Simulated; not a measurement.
CH₅BrSSi, SMILES `C[SiH](S)Br`. Total charge 0; spin multiplicity 1.

Cartesian coordinates in Å:
```
C -0.5414 -0.5207 -0.9333
Si 0.3161 -0.2065 0.6824
S -0.2072 1.6665 1.5443
Br 2.5134 -0.3602 0.3266
H -0.2621 -1.5016 -1.3241
H -1.6242 -0.4874 -0.7921
H -0.2614 0.2342 -1.6709
H -0.0293 -1.1990 1.7247
H 0.0962 2.3746 0.4425
```

Question: What are the harmonic wavenumbers in cm⁻¹ at PBE0-D4/def2-TZVP (finite differences of forces, unscaled)? (An estimate is asked.)

Answer: Computed: 128, 163, 175, 207, 220, 394, 518, 622, 693, 743, 802, 856, 890, 1276, 1440, 1443, 2251, 2706, 3053, 3145, 3146.

Question: Is this a minimum?

Answer: Yes, all 21 modes are real.

Question: Give the ideal-gas thermochemistry at 298.15 K and 1 bar (rigid rotor, harmonic oscillator; point group C1, symmetry number 1).

Answer: Zero-point energy 148.8 kJ/mol; H(298) − E = 169.4 kJ/mol; entropy 353.4 J/(mol·K), of which translation 171.9, rotation 118.4, vibration 63.0; G(298) − E = 64.1 kJ/mol.

Question: Rotational constants (cm⁻¹)?

Answer: 0.1306, 0.04842, 0.03783.

Wall times of runs on this molecule (9 atoms): PBE0-D4/def2-TZVP relaxation, 27 s; PBE0-D4/def2-TZVP vibrational analysis, 2.2 min. They ran on 4 threads of Arm Neoverse V2. The hosts were shared, and the program was a development build.
